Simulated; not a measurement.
The program was given this input:
Input:
```yaml
crystal:
  periodic: [false, false, false]
  atoms:
    - {symbol: Se, position_ang: [-0.05769576, -0.95936014, 0.94612960]}
    - {symbol: I, position_ang: [0.14436437, 0.99766516, -0.57083164]}
    - {symbol: O, position_ang: [-0.52620426, -2.24704622, -0.19804753]}
    - {symbol: H, position_ang: [-1.48002211, -2.28163881, -0.32994904]}
basis:
  gaussian:
    orbitals: def2-SV_P_.json
hamiltonian:
  xc: pbe
```
The basis file holds def2-SV(P) in the JSON format of the Basis Set Exchange.

What does this run give for the total energy, number of basis functions?


```json
{
 "total_energy": "-2774.261929 Ha",
 "number_of_basis_functions": "74"
}
```
